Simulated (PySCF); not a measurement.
C$_{2}$H$_{9}$AlO$_{2}$ (SMILES COC.[OH][AlH2]), singlet, at a GFN2-xTB geometry (such geometries of metal compounds can be far from the true shape). Base run: HF/6-31G, polarisability (PySCF).

Input for PySCF:
```python
from pyscf import gto, scf
from pyscf.prop import polarizability

mol = gto.Mole()
mol.atom = '''
    Al   -0.69386615    0.68673956    0.75396072
    H    -0.10625638    0.33796241    2.15248280
    H    -2.13102819    0.18587813    0.42762060
    O    -0.19140499    2.08897003    0.04049712
    H     0.02022885    2.95183984   -0.28401528
    C     1.16108399   -0.58331283   -1.31153516
    O     0.25313495   -0.65848512   -0.23908883
    C    -0.01774288   -1.96861864    0.19440464
    H     0.77224232   -1.11093576   -2.18822891
    H     1.27841191    0.47305516   -1.54240533
    H     2.12992990   -1.00895739   -1.03164229
    H     0.89378340   -2.45853715    0.54896113
    H    -0.46558734   -2.56064194   -0.60905933
    H    -0.72535083   -1.86956799    1.01631411
'''
mol.basis = '6-31g'
mol.verbose = 4
mol.build()

mf = scf.RHF(mol)
mf.kernel()
alpha = mf.Polarizability().polarizability()[2, 2]
print('alpha_zz =', alpha)
```

Variants of this job, named by their change:

| change | alpha_zz (bohr³) | basis functions | core-seconds (rough) |
|---|---|---|---|
| base | 41.81 | 67 | 3 |
| basis = def2-SVP | 45.33 | 119 | 9 |
| finite field (a.u.) = 0.005; conv_tol = 1e-11 | 41.81 | 67 | 3 |
| basis = cc-pVDZ | 47.17 | 119 | 9 |
| finite field (a.u.) = 0.05; conv_tol = 1e-11 | 42.28 | 67 | 2 |
| functional = pbe | 48.33 | 67 | 20 |
| finite field (a.u.) = 0.001; conv_tol = 1e-6 | 41.81 | 67 | 1 |
| functional = pbe0 | 45.98 | 67 | 20 |
| basis = STO-3G | 22.14 | 38 | 0.8 |
| finite field (a.u.) = 2e-4; conv_tol = 1e-6 | 41.58 | 67 | 2 |
| basis = 6-31G* | 43.82 | 92 | 5 |
| finite field (a.u.) = 0.02; conv_tol = 1e-11 | 41.88 | 67 | 2 |

Finite-field rows take the second difference of the energy in a field along z; a small field with loose convergence shows SCF noise divided by the square of the field, and a large one adds hyperpolarisability.
